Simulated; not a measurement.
Exchange energies: the exact (Fock) value of the Kohn-Sham orbitals and density-functional approximations, in hartree. Species: Pu71+ [Ar] 3d5; Hg2+ [Xe] 4f14 5d10. All-electron calculation, non-relativistic Kohn-Sham, LDA (Slater exchange, Perdew-Wang correlation), spin-polarised, spherical densities, point nucleus. Program: a radial shooting solver on a logarithmic mesh with Libxc functionals. Every spin shell is full or empty, so the densities are truly spherical. Functionals are evaluated on that one density, not self-consistently.

\begin{tabular}{lrr}
functional & Pu71+ & Hg2+ \\ \hline
exact & -249.267 & -344.664 \\
LDA & -234.97 & -331.60 \\
revPBE & -248.43 & -343.81 \\
PW86 & -248.67 & -343.34 \\
WC & -246.38 & -342.55 \\
SOGGA & -242.56 & -338.48 \\
B86b & -248.97 & -344.69 \\
TPSS & -248.49 & -343.22 \\
Tao-Mo & -247.17 & -341.82 \\
\end{tabular}

Cost: of two timed runs behind this, the shorter took 0.11 s of wall time and the longer 0.26 s, on one thread (processor not recorded).
